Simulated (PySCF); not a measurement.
Positional isomers: quinoline methyl. Isolated molecules, 0 K electronic values unless said otherwise. Strings in code marks are SMILES.

These are PBE-D3(BJ)/def2-TZVP // B3LYP-D3(BJ)/def2-SVP (PySCF 2.14.0) values and carry that method's errors. All candidates: neutral, multiplicity 1. Excitations are Tamm–Dancoff values on a coarser integration grid. The basis has no diffuse functions, so Rydberg states are missing or too high.

```
Quantity               Value
-------------------  -------
T1 excitation (TDA)  3.04 eV
S1 excitation (TDA)  3.63 eV
dipole moment         2.12 D
```

Question: Name which member has these values.
A. `Cc1ccnc2ccccc12`
B. `Cc1cnc2ccccc2c1`
C. `Cc1ccc2ccccc2n1`
D. `Cc1cccc2cccnc12`

Answer: B, `Cc1cnc2ccccc2c1`. The others give `Cc1ccc2ccccc2n1`: 3.08 eV, 3.62 eV, 1.67 D; `Cc1cccc2cccnc12`: 2.92 eV, 3.58 eV, 1.46 D; `Cc1ccnc2ccccc12`: 3.01 eV, 3.56 eV, 2.47 D
